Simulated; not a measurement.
The gradient vanishes at this geometry of Cl2H4Si2 (drawn as Cl[SiH2][SiH2]Cl).

```xyz
8

Cl     2.1363     1.1120    -1.0441
Si     1.1569    -0.2241     0.1975
Si    -1.1946     0.0225    -0.0112
Cl    -1.6463     1.5101    -1.3783
H      1.5902     0.0423     1.6033
H      1.5757    -1.6077    -0.1836
H     -1.8162    -1.2515    -0.4861
H     -1.8021     0.3966     1.3025
```
Charge 0, spin multiplicity 1.

Task: Minimum or saddle, according to PBE/def2-TZVP, restricted?

Result: First-order saddle, 53i cm⁻¹. Harmonic wavenumbers (cm⁻¹): 53i, 76, 194, 350, 382, 521, 536, 552, 659, 675, 766, 794 (the lowest ones). The lowest imaginary mode moves mainly H8, H5, H7, H6. Stepping along it and relaxing lowers the energy by 1.26 kcal/mol: the bonds are kept (that point against this one: another conformation, Cl–Si–Si–Cl torsions 64° against 0°), and the point group is then C2 (minimum). Another start of this set ends 0.53 kcal/mol lower than the final point (same bonds; that end against this one: another conformation, Cl–Si–Si–Cl torsions 180° against 64°; C2h).
